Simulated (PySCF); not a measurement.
## Does the structure fit the spectrum?

A compound C7H9NOSi gives the data below (simulated from a calculation) and was assigned the structure `C#C[SiH2]Cc1ncoc1C`.

13C{1H} NMR (computed): δ 158.0 (C), 155.1 (C), 154.9 (CH), 95.4 (C), 84.9 (C), 36.1 (CH), 19.3 (CH3).

1H NMR (300 MHz, computed): δ 6.73 (m, 1H), 5.24 (br, 1H), 4.88 (m, 1H), 4.73 (br, 1H), 4.53 (m, 1H), 2.51 (m, 1H), 1.43 (d, 3H).

One conformer, isolated molecule, no relativistic terms, averaged over atoms made equivalent by symmetry, fast rotation or ring inversion. Shielding tensors at PBE0/pcSseg-1 (GIAO); GFN2-xTB structure; PySCF 2.14.0 with density-fitted response routines.

Referencing at the same level of theory: 1H, 13C against TMS.

Question: Compare with the shifts computed for the proposed structure, pairing carbons in order of shift.

Answer: Atoms are numbered as in `[CH:1]#[C:2][SiH2:3][CH2:4][c:5]1[n:6][cH:7][o:8][c:9]1[CH3:10]`. Hydrogens are named by the atom that carries them.

| atom | computed for proposal | given list | difference |
| --- | --- | --- | --- |
| C7 | 153.5 | 158.0 | -4.5 |
| C9 | 150.4 | 155.1 | -4.7 |
| C5 | 139.5 | 154.9 | -15.4 |
| C1 | 104.5 | 95.4 | +9.1 |
| C2 | 88.8 | 84.9 | +3.9 |
| C4 | 14.8 | 36.1 | -21.3 |
| C10 | 14.4 | 19.3 | -4.9 |

The rms difference is 11.0 ppm and the largest -21.3 ppm at C4 (sp3 CH2 bonded to Si, on an aromatic ring). The carbon types in order of shift don't match either: CH, C, C, CH, C, CH2, CH3 for the proposal against C, C, CH, C, C, CH, CH3 in the data. The proposal doesn't fit.

Question: Which isomer fits?

Answer: SMILES C[C@H]1[SiH2]C=C1C#CC(N)=O.

Carbon types of the structure: 4 × C, 2 × CH, 1 × CH3, leaving 4 H on heteroatoms. δC 158.0: fully substituted alkene carbon; as expected for a trigonal carbon in a double bond. δC 155.1: amide carbonyl carbon; it is a carbonyl in resonance with an O or N lone pair, the region of acids, esters and amides. δC 154.9: alkene CH; an sp2 carbon of a C=C bond. δC 95.4, 84.9: alkyne carbon; the triple bond shields along its axis, which puts it between sp3 and sp2 carbons.

Other isomers checked: CCC1=C[SiH2]C(C#N)=CO1 (rms 15.5 ppm).

This is the structure that produced the data.

OH and NH positions are those of a molecule without intermolecular hydrogen bonds; in solution they move with solvent, concentration and temperature, and exchange usually removes their couplings. Rotation about the amide-type C–N bond is slow at room temperature, so the two groups on nitrogen are listed apart. Shifts are as computed. Against solution values, carbons near 30 ppm lie about +3 ppm off and those near 130 ppm about +5 ppm. Of 1211 compounds with measured shifts, 218 miss one by over three times the rms of a fit or turn the order of signals round; such compounds aren't used in these exercises. The C=O carbon of an acid or of an amide with N–H lies up to 10 ppm further downfield in solution, through hydrogen bonding that the calculation lacks. No couplings were computed; multiplicities are counted from neighbouring protons, with m where these are inequivalent, close in shift, in a saturated or five-membered ring or joined by F or P, and br s for small geminal =CH2 splittings.

Run times: 3 timed runs behind this (PBE0/pcSseg-1 NMR shielding; inputs of 19 atoms) needed 53 to 75 s of wall time each, on one thread of Arm Neoverse N1 or Arm Neoverse V1. The hosts were shared with other jobs, which can slow a run.
